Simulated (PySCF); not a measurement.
Stepwise substitution at one centre (In Br-C2H5). Gas-phase values, no solvent. One relaxed conformer stands for each flexible species; it need not be the lowest. Strings in code marks are SMILES.

The four lowest singlet excitations (Tamm–Dancoff). Calculation: r2SCAN-D4/def2-TZVP // r2SCAN-D4/def2-SVP in PySCF 2.14.0. Excitations are Tamm–Dancoff values on a coarser integration grid. The basis has no diffuse functions, so Rydberg states are missing or too high.

```tsv
state	energy (eV)	wavelength (nm)	oscillator strength
S1	4.37	283	0.000
S2	5.06	245	0.000
S3	5.27	235	0.021
S4	5.31	233	0.003
```

Identify which member gives these states.
A. `[Br][In]([Br])[Br]`
B. `C[CH2][In]([Br])[Br]` (C–C–In–Br torsion 175°)
C. `C[CH2][In]([Br])[CH2]C` (C–C–In–Br torsion 180°, Br–In–C–C torsion -4°)

C, `C[CH2][In]([Br])[CH2]C` (C–C–In–Br torsion 180°, Br–In–C–C torsion -4°)
